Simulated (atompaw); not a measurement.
## Cutoff test, In (Z = 49), PAW (atompaw)

In, PAW, made with atompaw 4.2.0.5 (PBE, scalar-relativistic). Core [Kr] 4d10, reference 5s1.75 5p1.25. Waves: 5s (bound): rc 3.00 bohr; 5s channel at 0.4 Ry: rc 2.30 bohr; 5p (bound): rc 3.00 bohr; 5p channel at 0.1 Ry: rc 3.00 bohr. Local part: bessel scheme, radius 2.60 bohr. Core correction: smooth core density matched at 2.65 bohr. Augmentation charge: sinc compensation charge, radius 2.80 bohr; PAW radius 3.00 bohr; waves and projectors: custom polynom gramschmidtortho.

The pseudo-atom Hamiltonian at the reference potential is diagonalised in spherical Bessel functions j_l(qr) that vanish at 20 bohr, with q² up to the cutoff. All-electron valence levels (Ry): 5s -0.6228, 5p -0.1987.

Problem. How do the lowest levels (Ry) of each channel move with the cutoff, and are there ghosts?

Solution.

```json
{"cutoff (Ry)": "8", "s #1": "-0.6228", "s #2": "-0.0297", "p #1": "-0.1987", "p #2": "0.0223", "d #1": "0.0383", "d #2": "0.1173", "f #1": "0.0987", "Σ f·Δε (mRy)": "0.1"}
{"cutoff (Ry)": "10", "s #1": "-0.6228", "s #2": "-0.0297", "p #1": "-0.1987", "p #2": "0.0223", "d #1": "0.0383", "d #2": "0.1173", "f #1": "0.0987", "Σ f·Δε (mRy)": "0.0"}
{"cutoff (Ry)": "400", "s #1": "-0.6228", "s #2": "-0.0298", "p #1": "-0.1987", "p #2": "0.0223", "d #1": "0.0383", "d #2": "0.1173", "f #1": "0.0987", "Σ f·Δε (mRy)": "0.0"}
```

Result: no extra level below or beside the all-electron valence levels (s, p, d, f tested); 10 mRy is reached at 6 Ry and 1 mRy at 6 Ry.

Time and hardware: the atompaw run behind this took 4 s on one thread (processor not recorded). Command: `atompaw < In.input > In.log`.
